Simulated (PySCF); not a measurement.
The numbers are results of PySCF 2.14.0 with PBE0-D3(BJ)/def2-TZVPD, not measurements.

```python
import json, numpy as np
from pyscf import gto, dft
from fastk import lowrank_exchange
atoms = """
C     -0.061418    -0.000325     0.007208
F      1.307686     0.011591    -0.144960
H     -0.300208    -0.102347     1.067982
H     -0.470029     0.936227    -0.378257
H     -0.473703    -0.844066    -0.550295
"""
def scf(charge, spin, dm0=None):
    mol = gto.M(atom=atoms, basis='def2-tzvpd', ecp={}, charge=charge, spin=spin, verbose=4, max_memory=5040)
    mf = dft.KS(mol, xc='pbe0').density_fit(auxbasis="def2-universal-jkfit")
    mf.disp = 'd3bj'
    mf.grids.level = 3
    mf.conv_tol = 1e-8
    mf.max_cycle = 60
    mf.kernel(dm0)
    if not mf.converged:
        mf = mf.newton().run(mf.mo_coeff, mf.mo_occ).undo_soscf()
    return mf
mf = scf(0, 0)
lowrank_exchange(mf)  # same exchange matrices as the stock routine, built faster for response steps
e, occ = np.ravel(mf.mo_energy), np.ravel(mf.mo_occ)
ev = 27.211386245988
occupied, empty = np.sort(e[occ > 0]) * ev, np.sort(e[occ == 0]) * ev
print("highest occupied levels (eV):", np.round(occupied[-6:], 3))
print("lowest empty levels (eV):", np.round(empty[:6], 3))
res = dict(converged=bool(mf.converged), energy=mf.e_tot, dispersion=float(mf.get_dispersion()) if mf.do_disp() else 0.0, nlc=bool(mf.do_nlc()), nao=mf.mol.nao, cycles=mf.cycles,
           occupied=occupied[-8:].tolist(), empty=empty[:8].tolist(), dipole=mf.dip_moment().tolist(), s2=float(mf.spin_square()[0]),
           mulliken=mf.mulliken_pop(verbose=3)[1].tolist(), meta_lowdin=mf.mulliken_meta(verbose=3)[1].tolist())
mf.grids = dft.gen_grid.Grids(mf.mol).set(level=1).build()  # coarser grid for the response steps
res["stable_to_uks"] = bool(mf.stability(internal=False, external=True, return_status=True)[3])
for singlet, n in ((True, 6), (False, 3)):
    td = mf.TDA(); td.singlet = singlet; td.nstates = n; td.conv_tol = 1e-4; td.kernel(); td.analyze(verbose=3)
    res["singlets" if singlet else "triplets"] = dict(e=(td.e * ev).tolist(), converged=np.ravel(td.converged).tolist(), f=td.oscillator_strength().tolist() if singlet else None)
json.dump(res, open("result.json", "w"))
```

Output (fastk is a local helper that only speeds up exchange builds; the second block of atomic charges is the meta-Löwdin one):

```
nuclear repulsion = 37.435216166367
number of shells = 42
number of NR pGTOs = 140
number of NR cGTOs = 104
basis = def2-tzvpd
ecp = {}

******** <class 'pyscf.df.df_jk.DFRKS'> ********
method = DFRKS
initial guess = minao
damping factor = 0
level_shift factor = 0
DIIS = <class 'pyscf.scf.diis.CDIIS'>
diis_start_cycle = 1
diis_space = 8
diis_damp = 0
SCF conv_tol = 1e-08
SCF conv_tol_grad = None
SCF max_cycles = 60
direct_scf = False
XC library pyscf.dft.libxc version 7.1.2
    S. Lehtola, C. Steigemann, M. J. T. Oliveira, and M. A. L. Marques,  SoftwareX 7, 1–5 (2018)
XC functionals = pbe0
    C. Adamo and V. Barone,  J. Chem. Phys. 110, 6158 (1999)
    M. Ernzerhof and G. E. Scuseria,  J. Chem. Phys. 110, 5029 (1999)
radial grids:
    Treutler-Ahlrichs [JCP 102, 346 (1995); DOI:10.1063/1.469408] (M4) radial grids

becke partition: Becke, JCP 88, 2547 (1988); DOI:10.1063/1.454033
grids dens level: 3
symmetrized grids: False
small_rho_cutoff = 0
Initial guess from minao.
tot grids = 57808
******** <class 'pyscf.df.df.DF'> ********
auxbasis = def2-universal-jkfit
Calc dispersion correction with DFTD3.
Parameters: xc=pbe0, version=d3bj, atm=False
init E= -139.636686274462
  HOMO = -0.396825016463354  LUMO = -0.00176418328249755  gap/eV = 10.75015
cycle= 1 E= -139.628723130179  delta_E= 0.00796  |g|= 0.419  |ddm|=  1.4
  HOMO = -0.282830792256779  LUMO = 0.0172924402661394  gap/eV = 8.16677
cycle= 2 E= -139.597048524569  delta_E= 0.0317  |g|= 0.641  |ddm|= 0.52
  HOMO = -0.361338928352163  LUMO = 0.0189985126089773  gap/eV = 10.34951
cycle= 3 E= -139.656340117306  delta_E= -0.0593  |g|= 0.0308  |ddm|= 0.29
  HOMO = -0.363987250229078  LUMO = 0.018240077064025  gap/eV = 10.40094
cycle= 4 E= -139.656479497978  delta_E= -0.000139  |g|= 0.0102  |ddm|= 0.0204
  HOMO = -0.362698163258606  LUMO = 0.0187056686295755  gap/eV = 10.37853
cycle= 5 E= -139.65650067708  delta_E= -2.12e-05  |g|= 0.00346  |ddm|= 0.00723
  HOMO = -0.363214225797998  LUMO = 0.0186128319351653  gap/eV = 10.39004
cycle= 6 E= -139.656503173569  delta_E= -2.5e-06  |g|= 0.000188  |ddm|= 0.00236
  HOMO = -0.363188337047568  LUMO = 0.0186134158394928  gap/eV = 10.38935
cycle= 7 E= -139.656503181825  delta_E= -8.26e-09  |g|= 2.27e-05  |ddm|= 0.000187
  HOMO = -0.363190352805657  LUMO = 0.0186150952567417  gap/eV = 10.38946
Extra cycle  E= -139.656503181905  delta_E= -7.94e-11  |g|= 1.87e-05  |ddm|= 4.32e-05
converged SCF energy = -139.656503181905
highest occupied levels (eV): [-19.695 -13.848 -13.658 -13.658  -9.883  -9.883]
lowest empty levels (eV): [0.507 1.356 2.154 2.154 3.004 3.304]
Calc dispersion correction with DFTD3.
Parameters: xc=pbe0, version=d3bj, atm=False
Dipole moment(X, Y, Z, Debye): -1.77418, -0.01544,  0.19719
 ** Mulliken atomic charges  **
charge of    0C =     -0.20506
charge of    1F =     -0.25536
charge of    2H =      0.15347
charge of    3H =      0.15347
charge of    4H =      0.15347
 ** Mulliken atomic charges  **
charge of    0C =     -0.03716
charge of    1F =     -0.31334
charge of    2H =      0.11683
charge of    3H =      0.11683
charge of    4H =      0.11683
tot grids = 17896
rhf_real2complex: lowest eigs of H = [0.32836001 0.32836217 0.34336935]
<class 'pyscf.df.df_jk.DFRKS'> wavefunction is stable in the real -> complex stability analysis
rhf_external: lowest eigs of H = [0.30719438 0.30721284 0.31535697]
<class 'pyscf.df.df_jk.DFRKS'> wavefunction is stable in the RHF/RKS -> UHF/UKS stability analysis

******** <class 'pyscf.tdscf.rks.TDA'> for <class 'pyscf.df.df_jk.DFRKS'> ********
nstates = 6 singlet
deg_eia_thresh = 1.000e-03
wfnsym = None
conv_tol = 0.0001
eigh lindep = 1e-12
eigh level_shift = 0
eigh max_cycle = 100

Excitation energies (eV)
[ 9.00349452  9.00373466  9.54757804  9.54789077 10.64601889 10.64614609]

** Singlet excitation energies and oscillator strengths **
Excited State   1:      9.00349 eV    137.71 nm  f=0.0264
Excited State   2:      9.00373 eV    137.70 nm  f=0.0264
Excited State   3:      9.54758 eV    129.86 nm  f=0.0210
Excited State   4:      9.54789 eV    129.86 nm  f=0.0210
Excited State   5:     10.64602 eV    116.46 nm  f=0.0254
Excited State   6:     10.64615 eV    116.46 nm  f=0.0254

******** <class 'pyscf.tdscf.rks.TDA'> for <class 'pyscf.df.df_jk.DFRKS'> ********
nstates = 3 triplet
deg_eia_thresh = 1.000e-03
wfnsym = None
conv_tol = 0.0001
eigh lindep = 1e-12
eigh level_shift = 0
eigh max_cycle = 100

Excitation energies (eV)
[8.72157317 8.72178264 9.03115549]

** Triplet excitation energies and oscillator strengths **
Excited State   1:      8.72157 eV    142.16 nm  f=0.0000
Excited State   2:      8.72178 eV    142.15 nm  f=0.0000
Excited State   3:      9.03116 eV    137.28 nm  f=0.0000
```

Cost: about 22 core-seconds (a rough figure).
